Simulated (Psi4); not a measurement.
## Vertical ionisation from total energies

System: tetramethyldiborane, (CH$_{3}$)$_{2}$B(μ-H)$_{2}$B(CH$_{3}$)$_{2}$ (C$_{4}$H$_{14}$B$_{2}$), singlet, geometry from GFN2-xTB. Level: TPSS/6-31G** run with Psi4 1.11. Sums are taken with unrounded values, so a last digit can differ.

Total energies at one geometry, open shells unrestricted:

| state | E (Eh) |
|---|---|
| charge +0, multiplicity 1 | -210.64169 |
| charge +1, multiplicity 2 | -210.28997 |
| charge +0, multiplicity 3 | -210.41514 |

### Question
Work out the vertical ionisation energy, the singlet-triplet gap.

### Answer
IP = E(+1) - E(0) = 0.35172 Eh × 27.2114 eV/Eh = 9.57 eV. The triplet lies 0.22655 Eh = 6.16 eV above the singlet. All are values of this method in this basis, for the states on which the SCF converged; none is measured.
